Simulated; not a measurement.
Reactions of FH5OSi2, SMILES `O[SiH](F)[SiH3]`.

Computed with an electronic-structure code on PBE0-D4/def2-TZVP structures; ΔE is electronic, products minus reactants. CCSD(T)/CBS adds triple-zeta CCSD(T) − MP2 to the extrapolated MP2 energy (def2 sets, frozen cores). This one scheme is used for every species, atoms too. DFT in def2-TZVPP. No spin–orbit coupling; open shells (•) take unrestricted orbitals. Spin–orbit coupling would lower the free atoms: a little for F. For Ge, Se outer-core shells are correlated without core-valence functions, so the limit isn't a true one: a few kJ/mol of doubt a bond, and 10 to 20 or more in all where bonds break to atoms. Scalar relativity is left out up to krypton. Each species was taken in one conformer, which may not be the lowest.

```csv
reaction,ωB97M-V (kJ/mol),CCSD/CBS(def2) (kJ/mol),PBE-D4 (kJ/mol),CCSD(T)/CBS(def2) (kJ/mol)
`O[SiH](F)[SiH3]` + CH₃SH → `CS[SiH](F)[SiH3]` + H₂O,40,40,25,35
`O[SiH](F)[SiH3]` → `O[SiH]` + `F[SiH3]`,192,198,210,201
`O[SiH](F)[SiH3]` → silanol + `F[SiH]`,210,217,231,221
`O[SiH](F)[SiH3]` + HCl → `O[SiH]([SiH3])Cl` + H–F,40,40,32,38
`O[SiH](F)[SiH3]` → F• + `O[SiH][SiH3]`•,655,654,642,662
`O[SiH](F)[SiH3]` + `C[SeH]` → `C[Se][SiH](O)F` + SiH₄,-83,-80,-71,-82
`O[SiH](F)[SiH3]` + `C[NH][GeH3]` → `C[N]([GeH3])[SiH](O)F` + SiH₄,-106,-102,-81,-103
`O[SiH](F)[SiH3]` + `C[SiH2][Al]([CH3])[Cl]` → `[CH3][Al]([SiH3])[Cl]` + `C[SiH2][SiH](O)F`,-6,-5,-6,-5
`O[SiH](F)[SiH3]` + CH₃OH → `CO[SiH](F)[SiH3]` + H₂O,-3,-5,-3,-6
`O[SiH](F)[SiH3]` + PH₃ → `O[SiH]([SiH3])P` + H–F,130,127,107,122
```

Largest T1 diagnostic: 0.016, for `O[SiH][SiH3]`•.

Wall times of runs on species here (2 to 14 atoms): PBE-D4/def2-TZVPP single point (24 runs), 0.2 to 11 s each on 2 to 4 threads, plus one NVIDIA H100 GPU for one of the runs; PBE0-D4/def2-TZVP vibrational analysis (19 runs), 0.8 s to 5 min each on 2 to 4 threads. They ran on various AMD EPYC, Arm Neoverse and Intel Xeon processors (where recorded). Some hosts and some GPUs were shared, so the times are rough. The program was a development build.
